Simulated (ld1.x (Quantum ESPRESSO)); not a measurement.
**Building the ultrasoft potential for Pa (Z = 91) (PBEsol, scalar-relativistic).**

```
Element                 : protactinium
Generator               : ld1.x (Quantum ESPRESSO) 7.5
Type                    : ultrasoft
Functional              : PBEsol
Relativity              : scalar-relativistic
Frozen core             : [Xe] 4f14 5d10
Valence charge          : 13
Reference configuration : 5f2 6s2 6p6 6d1 7s2 7p0
Partial waves           : 6s (bound): rcut 1.90, rcutus 2.05 bohr; 7s (bound): rcut 1.90, rcutus 2.05 bohr; 6p (bound): rcut 2.55, rcutus 3.30 bohr; 7p (bound, empty): rcut 2.55, rcutus 3.30 bohr; 6d (bound): rcut 3.15, rcutus 4.20 bohr; 6d channel at 0.2 Ry: rcut 3.15, rcutus 4.20 bohr; 5f (bound): rcut 1.65, rcutus 1.85 bohr; 5f channel at 4.75 Ry: rcut 1.65, rcutus 1.85 bohr
Local potential         : all-electron potential smoothed inside 1.80 bohr (lloc = -1)
Core correction         : Bessel-smoothed model core, default radius (core density twice the valence density)
Augmentation charge     : PSQ, radius 1.50 bohr
```

Poles of the logarithmic derivatives, all-electron (AE) and pseudo (PS). s: poles at 0.2, 3.1 (AE) and 0.2, 0.4, 3.1 (PS) Ry. p: poles at -1.6, 0.9, 4.1 (AE) and -1.6, 0.7, 2.5 (PS) Ry. d: poles at 0.0, 2.2 (AE) and 0.0, 0.8, 4.8 (PS) Ry. f: poles at -0.2, 1.5, 4.2 (AE) and -0.2, 1.6, 4.2 (PS) Ry. Test radius 4.57 bohr.

- Configuration tests: test run stopped at test 3 of 7 (negative rho)
- Lowest eigenvalue of the overlap operator: -0.33 (p channel); it is negative, so in a basis up to 400 Ry S is not positive definite and the file is unfit for use
- Density cutoff estimated by the generator: 256 Ry

The ghost test of this file was not conclusive. Its overlap operator is not positive definite in a basis up to 400 Ry (lowest eigenvalue p -0.33, d -0.11), so the file is unfit for use: the generalised eigenproblem breaks down once the basis is large enough, and its test numbers describe a broken file.

Time and hardware: the calculation behind this needed 2.8 s of wall time on one thread (processor not recorded).
